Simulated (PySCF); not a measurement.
**Dy(CN)3 at several levels of theory**

Computed with PySCF 2.14.0 (density fitting, no spin-orbit coupling) at the geometry relaxed with TPSS:

```xyz
7
Dy(CN)3 (singlet in the valence; each metal's 4f electrons, 9 of them, lie in its core potential, out of spins and levels)
Dy    0.0000    0.0000    0.0000
C     2.3556    0.0000    0.0000
N     3.5333    0.0000    0.0000
C    -1.1778    2.0400    0.0000
N    -1.7667    3.0599    0.0000
C    -1.1778   -2.0401    0.0000
N    -1.7666   -3.0600    0.0000
```

```json
{"level": "TPSS", "basis": "Dy lcecp-1-SVP with ECP55, C def2-SVP, N def2-SVP", "state": "singlet", "HOMO (eV)": "-8.28", "gap (eV)": "4.01", "charge on Dy1 (e)": "1.37", "population of f-type functions on Dy1 (polarisation alone where 4f lies in the core)": "0.03", "dipole about the centre of mass (D)": "0.00", "largest force component (eV/Å)": "0.01"}
{"level": "revPBE", "basis": "the same", "state": "singlet", "HOMO (eV)": "-8.07", "gap (eV)": "3.69", "charge on Dy1 (e)": "1.26", "population of f-type functions on Dy1 (polarisation alone where 4f lies in the core)": "0.03", "dipole about the centre of mass (D)": "0.00", "largest force component (eV/Å)": "0.62"}
{"level": "TPSS", "basis": "Dy lcecp-1-TZVP with ECP55, C def2-TZVP, N def2-TZVP", "state": "singlet", "HOMO (eV)": "-8.43", "gap (eV)": "4.06", "charge on Dy1 (e)": "1.65", "population of f-type functions on Dy1 (polarisation alone where 4f lies in the core)": "0.03", "dipole about the centre of mass (D)": "0.00", "largest force component (eV/Å)": "0.91"}
```

In the lcecp rows the 4f levels are missing from HOMO and gap, and the state counts the valence alone.

Charges are Mulliken's, which hang on the basis. The relaxation used the grid (50, 194), these runs (75, 302) or, all-electron (x2c bases, spin-free X2C Hamiltonian), (99, 590).

Problem. A further run in the first row's basis gives HOMO (eV) -12.90, gap (eV) 11.75, charge on Dy1 (e) 1.84, population of f-type functions on Dy1 (polarisation alone where 4f lies in the core) 0.04, dipole about the centre of mass (D) 0.00, largest force component (eV/Å) 5.02. Which level was it?
A. HF
B. r2SCAN
C. TPSSh

Solution. A. The others give HOMO -8.60 eV (r2SCAN); -8.95 eV (TPSSh).

In the first row's basis the gap widens with exact exchange: 3.7 to 4.5 eV for revPBE, TPSS, r2SCAN (none); 4.9 eV for TPSSh (a fixed share); 11.8 eV for Hartree–Fock (rising or full at long range).

No frequency check is given that shows the relaxed geometry to be a minimum. An lcecp potential fixes the number of 4f electrons, so in runs with it no electron can move into or out of that shell.

Run times: 6 timed runs behind this (inputs of 7 atoms) took 2.9 to 31 s of wall time each (median 7.5 s), on 2 threads of Arm Neoverse V2. The hosts were shared with other jobs.
